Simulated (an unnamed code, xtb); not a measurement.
One start, two levels: CH6Cl2Si2 (intended: SMILES [SiH3][C@H](Cl)[SiH2]Cl), all coordinates scaled by 1.20.

```xyz
11

Si    -0.2954    -1.3928     1.2969
C      0.5838    -0.4462    -0.5336
Cl     2.6962    -0.2633    -0.2916
Si    -0.3185     1.5836    -0.8353
Cl     0.5818     2.6058    -2.9471
H     -2.0415    -1.5515     1.0971
H      0.0476    -0.3868     2.7057
H      0.4152    -2.9909     1.5289
H      0.3228    -1.2085    -1.5932
H     -2.0718     1.4326    -0.9659
H      0.0800     2.6179     0.5379
```
Charge 0, spin multiplicity 1.

With GFN2-xTB (xtb) the first stationary point (minimum) lies 138.5 kcal/mol below the start; the intended bonds are there; point group C1.

Q: What does B3LYP (VWN5)/def2-TZVP, restricted in the unnamed code give from the same start?

A: The same connectivity: the first stationary point (minimum) lies 143.1 kcal/mol below the start; the intended bonds are there; point group C1.
Bond lengths (Å): Si1–C2 1.898, Si1–H6 1.484, Si1–H7 1.479, Si1–H8 1.478, C2–Cl3 1.824, C2–Si4 1.882, C2–H9 1.093, Si4–Cl5 2.065, Si4–H10 1.479, Si4–H11 1.475; angles (°): C2–Si1–H6 108.5, C2–Si1–H7 109.5, C2–Si1–H8 109.2, H6–Si1–H7 109.5, H6–Si1–H8 109.8, H7–Si1–H8 110.2, Si1–C2–Cl3 107.9, Si1–C2–Si4 115.8, Si1–C2–H9 108.6, Cl3–C2–Si4 109.3, Cl3–C2–H9 106.0, Si4–C2–H9 108.8, C2–Si4–Cl5 110.8, C2–Si4–H10 108.6 (the first ones only).  Bonds are judged by distance (1.2 times the sum of covalent radii, 1.32 for bridging hydrogen, 1.5 where pieces are held stiffly; atoms across a flat four-ring of two O, N, S or halogen bridges, and doubly bridged s-block atoms, are not joined).
